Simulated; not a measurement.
input.yaml

```yaml
crystal:
  periodic: [false, false, false]
  atoms:
    - { symbol: Ge, position_ang: [-1.979912, -0.681939, -0.264404] }
    - { symbol: F, position_ang: [0.639727, 0.233812, -1.580181] }
    - { symbol: H, position_ang: [-1.369248, -1.885614, -0.959392] }
    - { symbol: H, position_ang: [-3.047164, -1.084245, 0.758525] }
    - { symbol: H, position_ang: [-2.516025, 0.368779, -1.232466] }
    - { symbol: H, position_ang: [1.64418, 0.125239, 1.064073] }
    - { symbol: O, position_ang: [-0.593375, 0.054186, 0.687274] }
    - { symbol: H, position_ang: [0.596477, 0.322005, -0.67347] }
    - { symbol: "N", position_ang: [2.493666, 0.506244, 0.662548] }
    - { symbol: H, position_ang: [-0.871534, 0.668136, 1.364252] }
    - { symbol: H, position_ang: [2.282385, 1.431701, 0.316272] }
    - { symbol: H, position_ang: [2.720923, -0.058305, -0.142933] }
basis:
  gaussian: { orbitals: def2-SVP }
hamiltonian:
  xc: { name: BHLYP }
relax:
  f_tol: 0.03
  max_steps: 50
```

Launched with:

```bash
$ dft run input.yaml --threads 2 --pin off --max-ram 3072MiB --backend cpu --events-out ev --progress --plain --runs-dir out
```

Hardware: 2 threads of Arm Neoverse N1, on a shared host.

Problem. Roughly how long does this run take, and how much memory?

Solution. 4.5 min, with a peak of 0.26 GiB, for 44 ionic steps.
